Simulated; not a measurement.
The numbers below are computed, except where a source is named.
Dispersion coefficients C6 (hartree bohr^6) between ground-configuration atoms and ions, from the Casimir-Polder integral (3/pi) of alpha_A(iw) alpha_B(iw). Code: a radial shooting solver on a logarithmic mesh with Libxc functionals. Model: scalar-relativistic Kohn-Sham, LDA (Slater exchange, Perdew-Wang correlation), spin-polarised, spherical densities, finite nucleus; open shells are filled with parallel spins first; Fermi nuclear charge, rms radius of each element as measured or else 0.836 A^(1/3) + 0.57 fm. Response by self-consistent Sternheimer equations with the Hartree and adiabatic LDA kernel, the relativistic mass of each level held fixed and spin-orbit coupling left out. For heavy and open-shell atoms this level of theory can miss by tens of per cent.

\begin{tabular}{lrrrrrrrrr}
C6 & Ca & Sc+ & Ti2+ & V3+ & Cr4+ & Mn5+ & Fe6+ & Co7+ & Ni8+ \\ \hline
Ca & 1953 &  &  &  &  &  &  &  &  \\
Sc+ & 808.7 & 344.9 &  &  &  &  &  &  &  \\
Ti2+ & 123.5 & 59.31 & 15.77 &  &  &  &  &  &  \\
V3+ & 61.07 & 30.67 & 9.434 & 5.917 &  &  &  &  &  \\
Cr4+ & 38.08 & 19.54 & 6.447 & 4.152 & 2.962 &  &  &  &  \\
Mn5+ & 26.40 & 13.71 & 4.716 & 3.089 & 2.229 & 1.692 &  &  &  \\
Fe6+ & 19.42 & 10.17 & 3.597 & 2.385 & 1.736 & 1.326 & 1.045 &  &  \\
Co7+ & 14.85 & 7.828 & 2.825 & 1.890 & 1.385 & 1.064 & 0.8426 & 0.6817 &  \\
Ni8+ & 11.68 & 6.185 & 2.268 & 1.529 & 1.127 & 0.8694 & 0.6910 & 0.5609 & 0.4628 \\
\end{tabular}

Static polarisabilities (bohr^3): Ca ([Ar] 4s2) 146.5, Sc+ ([Ar] 3d1 4s1) 52.78, Ti2+ ([Ar] 3d2) 5.271, V3+ ([Ar] 3d2) 2.304, Cr4+ ([Ar] 3d2) 1.372, Mn5+ ([Ar] 3d2) 0.9293, Fe6+ ([Ar] 3d2) 0.6738, Co7+ ([Ar] 3d2) 0.5100, Ni8+ ([Ar] 3d2) 0.3979. The combination rule 2 Ca Cb / ((alpha_b/alpha_a) Ca + (alpha_a/alpha_b) Cb) gives 2.332 for V3+-Fe6+, against 2.385 from the integral.

Cost: 9 timed runs behind this took 0.45 to 0.59 s of wall time each (median 0.51 s), on one thread (processor not recorded).
